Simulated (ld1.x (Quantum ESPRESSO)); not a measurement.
Fr, PAW: configuration errors across variants

* Element: Fr (Z = 87)
* Generator: ld1.x (Quantum ESPRESSO) 7.5
* Type: PAW
* Functional: PBEsol
* Relativity: scalar-relativistic
* Frozen core: [Xe] 4f14 5d10
* Valence charge: 9
* Reference configuration: 6s2 6p6 6d0 7s0.5 7p0.5
* Partial waves: 6s (bound): rcut 2.45, rcutus 3.10 bohr; 7s (bound): rcut 2.45, rcutus 3.10 bohr; 6p (bound): rcut 2.95, rcutus 3.50 bohr; 7p (bound): rcut 2.95, rcutus 3.50 bohr; 6d (bound, empty): rcut 3.70, rcutus 4.45 bohr; 6d channel at 0.6 Ry: rcut 3.70, rcutus 4.45 bohr
* Local potential: all-electron potential smoothed inside 3.95 bohr (lloc = -1)
* Core correction: a·sin(br)/r model core inside 3.25 bohr
* Augmentation charge: GAUSS, radius 2.20 bohr

All-electron excitation energies from the reference (eV): (1) 6s2 6p6 6d0 7s1 7p0 -0.793; (2) 6s2 6p6 6d0 7s0 7p0 3.178; (3) 6s2 6p6 6d0 7s0.5 7p0 0.728; (4) 6s2 6p6 6d0 7s0 7p1 0.800; (5) 6s2 6p6 6d0.5 7s0.5 7p0 0.177; (6) 6s2 6p5 6d0 7s1 7p0 15.526.

The overlap operator is not positive definite (basis up to 400 Ry) in “local potential all-electron potential smoothed inside 2.70 bohr (lloc = -1)”. Such files are unfit for use, however small their errors in these radial tests.

4 further variants failed, have other tests or too few solved ones, and are left out.

Errors AE − PS in meV (a dash: test not solved or not reliable):

| change | (1) | (2) | (3) | (4) | (5) | (6) | bound ghosts |
| --- | --- | --- | --- | --- | --- | --- | --- |
| base | 0.0 | -0.3 | -0.1 | +0.4 | -0.8 | +3.9 | none |
| waves 6s (bound): rcut 2.45, rcutus 3.42 bohr; 7s (bound): rcut 2.45, rcutus 3.42 bohr | +0.4 | -0.3 | -0.1 | +0.4 | -0.7 | – | none |
| augmentation BESSEL, radius 2.80 bohr | +0.4 | 0.0 | -0.1 | +0.7 | -0.9 | -25 | none |
| waves 6d (bound): rcut 2.82, rcutus 2.98 bohr; 6d channel at 0.6 Ry: rcut 2.82, rcutus 2.98 bohr | 0.0 | -0.3 | -0.1 | +0.4 | -0.9 | +3.9 | none |
| core correction a·sin(br)/r model core, default radius (ld1.x builds one for every PAW set, though the input has nlcc=.false.) | 0.0 | -0.3 | -0.1 | +0.4 | -0.8 | +3.8 | none |
| local potential all-electron potential smoothed inside 2.70 bohr (lloc = -1) | -0.1 | -0.3 | -0.1 | +0.3 | -0.8 | -12 | not determined (overlap not positive) |

Q: Give the same row for: wave 6d channel at 0.6 Ry: rcut 3.70, rcutus 4.45 bohr becomes 6d channel at 7.69 Ry: rcut 3.70, rcutus 4.45 bohr.

A: 0.0, -0.3, -0.1, +0.4, -0.9, +3.9; bound ghosts: none.

Time and hardware: 7 timed runs behind this took 8.1 to 17 s of wall time each (median 10 s), on one thread (processor not recorded).
